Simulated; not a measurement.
`C#C[SiH2][GaH2]` + NH₃ → `C#C[SiH2]N` + `[GaH3]`  (cleavage of the Si–Ga bond)

Computed with an electronic-structure code on PBE0-D4/def2-TZVP structures; ΔE is electronic, products minus reactants. CCSD(T)/CBS is the MP2 limit (def2-TZVPP, def2-QZVPP) plus CCSD(T) − MP2 in def2-TZVPP, frozen cores. This one scheme is used for every species. Functionals use def2-TZVPP. HSE06 is defined as in plane-wave codes. For Ga outer-core shells are correlated without core-valence functions, which leaves a few kJ/mol of doubt a bond. Scalar relativity is left out up to krypton. Each species was taken in one conformer, which may not be the lowest.

(1) Is it downhill or uphill in electronic energy at CCSD(T)/CBS, and by how much? (An estimate is asked.)

(2) What do these levels give: revPBE-D4, r2SCAN-D4, HSE06, HF/CBS(def2), MP2/CBS(def2), CCSD/CBS(def2)? (An estimate is asked.)

Largest T1 diagnostic among the species: 0.014.

## Answers

(1) The program gave: Downhill: ΔE = -30.4 kJ/mol.

(2) The program gave: revPBE-D4 -18.0, r2SCAN-D4 -29.5, HSE06 -23.0, HF/CBS(def2) -53.8, MP2/CBS(def2) -36.0, CCSD/CBS(def2) -32.8 kJ/mol.

From PBE to PBE0 (25 % exact exchange), in def2-TZVPP and without D4, ΔE moves by −6.1 kJ/mol. Leaving LDA and LC-ωPBE aside and taking each functional with its dispersion term where it has one, the values, not all of them listed here, spread over 23.8 kJ/mol, from CAM-B3LYP-D4 to PBE-D4. LDA lies −7.3 kJ/mol from PBE without D4. In def2-TZVPP, CCSD(T) changes the Hartree–Fock value by +20.0 kJ/mol (the triples alone add +2.3 kJ/mol) and MP2 changes it by +14.5 kJ/mol.

Wall-clock times of runs on species here (4 to 9 atoms): revPBE-D4/def2-TZVPP single point (4 runs), 0.56 to 3.3 s each; LC-wPBE/def2-TZVPP single point (3 runs), 0.75 to 4.3 s each; PBE0-D4/def2-TZVP relaxation (4 runs), 2.3 to 76 s each; PBE0-D4/def2-TZVP vibrational analysis (4 runs), 7.5 s to 3.6 min each. They ran on 2 threads of various AMD EPYC, Arm Neoverse and Intel Xeon processors (where recorded). Some hosts were shared, so the times are rough. The program was a development build.
